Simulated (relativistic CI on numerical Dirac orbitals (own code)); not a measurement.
# Electric-dipole lines of Ds XCI

These numbers are calculated, not measured: Dirac-Coulomb-Breit CI, KLI orbitals optimised for each configuration, a model potential for QED, unscaled Slater integrals (own radial code, finite nucleus).

Configurations in the expansion (outside the closed core [Ne]): 3s²3p⁶3d², 3s²3p⁵3d³, 3s3p⁶3d³, 3s²3p⁶3d4s, 3s²3p⁶3d4p, 3s²3p⁶3d4d, 3s²3p⁵3d²4s, 3s²3p⁶3d4f, 3s²3p⁶4s², 3s²3p⁵3d²4p, 3s²3p⁶4s4p, 3p⁶3d⁴, 3p⁵3d⁵, 3p⁵3d⁴4s. Double excitations out of closed p, d and f shells are left out; levels of such configurations are missing from the list, as are those of other unlisted configurations, and high levels can miss mixing partners. These lack a partner that the ground configuration has and come out too high: 3s²3p⁵3d²4p.

| λ vac (Å) | Lower | Upper | A (s⁻¹) | gf | Branching (%) |
| --- | --- | --- | --- | --- | --- |
| 2.2891 | 3s²3p⁶3d² ³F2 [1] | 3s²3p⁵3d²4s ³G°3 [169] | 2.57e+14 | 1.41e+00 | 99.8 |
| 2.2899 | 3s²3p⁶3d² ³F2 [1] | 3s²3p⁵3d²4s ³F°2 [168] | 2.32e+14 | 9.10e-01 | 99.7 |
| 2.2910 | 3s²3p⁶3d² ³F3 [4] | 3s²3p⁵3d²4s ³G°4 [190] | 2.04e+14 | 1.44e+00 | 98.5 |
| 2.2947 | 3s²3p⁶3d² ¹G4 [9] | 3s²3p⁵3d²4s ¹H°5 [197] | 1.92e+14 | 1.67e+00 | 99.7 |
| 3.9208 | 3s²3p⁶3d² ³F2 [1] | 3s²3p⁵3d³ ³D°1 [83] | 1.83e+14 | 1.26e+00 | 72.3 |
| 3.9400 | 3s²3p⁶3d² ³F3 [4] | 3s²3p⁵3d³ ³F°3 [93] | 7.24e+13 | 1.18e+00 | 47.4 |
| 3.9428 | 3s²3p⁶3d² ¹G4 [9] | 3s²3p⁵3d³ ¹F°3 [97] | 1.41e+14 | 2.30e+00 | 88.4 |
| 3.9540 | 3s²3p⁶3d² ³F3 [4] | 3s²3p⁵3d³ ³D°2 [92] | 1.36e+14 | 1.59e+00 | 92.2 |
| 3.9592 | 3s²3p⁶3d² ¹G4 [9] | 3s²3p⁵3d³ ¹G°4 [94] | 1.63e+14 | 3.45e+00 | 78.7 |
| 3.9711 | 3s²3p⁶3d² ³F4 [21] | 3s²3p⁵3d³ ³G°5 [122] | 1.27e+14 | 3.31e+00 | 99.8 |
| 3.9718 | 3s²3p⁶3d² ³F4 [21] | 3s²3p⁵3d³ ³F°4 [121] | 1.27e+14 | 2.70e+00 | 99.9 |
| 4.0043 | 3s²3p⁶3d² ³F2 [1] | 3s²3p⁵3d³ ³F°2 [82] | 1.03e+14 | 1.24e+00 | 99.8 |
| 4.0735 | 3s²3p⁵3d³ ³H°6 [14] | 3s3p⁶3d³ ³G5 [102] | 1.41e+14 | 3.85e+00 | 59.5 |
| 4.0736 | 3s²3p⁵3d³ ³I°7 [40] | 3s3p⁶3d³ ³H6 [132] | 1.38e+14 | 4.45e+00 | 58.4 |
| 4.0850 | 3s²3p⁵3d³ ³F°3 [6] | 3s3p⁶3d³ ³D2 [85] | 1.65e+14 | 2.06e+00 | 69.6 |
| 4.0853 | 3s²3p⁵3d³ ³G°5 [15] | 3s3p⁶3d³ ³G4 [101] | 1.10e+14 | 2.48e+00 | 46.9 |
| 4.0902 | 3s²3p⁵3d³ ⁵G°4 [12] | 3s3p⁶3d³ ⁵F3 [98] | 1.25e+14 | 2.20e+00 | 53.3 |
| 12.202 | 3s²3p⁶3d² ³F2 [1] | 3s²3p⁵3d³ ³F°2 [33] | 7.62e+12 | 8.51e-01 | 99.6 |
| 12.240 | 3s²3p⁶3d² ¹G4 [9] | 3s²3p⁵3d³ ¹G°4 [65] | 9.60e+12 | 1.94e+00 | 91.0 |
| 12.257 | 3s²3p⁶3d² ³F2 [1] | 3s²3p⁵3d³ ³G°3 [31] | 8.15e+12 | 1.29e+00 | 99.4 |

Terms are leading LS components. Brackets give the number of a level in order of energy, since labels repeat. The list gives strong lines, with weight on those to low levels, without lines whose two gauges differ by over a factor of 2.5, among the lowest 200 of 1170 levels, so that lines to higher ones, which can be the strongest, are missing. Levels whose partners in the same complex of configurations lie outside the list can be far off, and so can their lines. Rates are taken at the computed energies, electric ones in the length gauge.

At this charge energies of transitions that change n are usually good to better than 1 %, and those within a shell (Δn = 0) to a few per cent.

LS names give the leading component of a level, which can be under half, so a name can repeat, a term be missing and a line seem to break the LS rules.

Cost: the run behind this took 1.2 s (wall time) on one thread of Intel Xeon Platinum 8259CL (Skylake/Cascade Lake). The host was shared, so the time is rough.
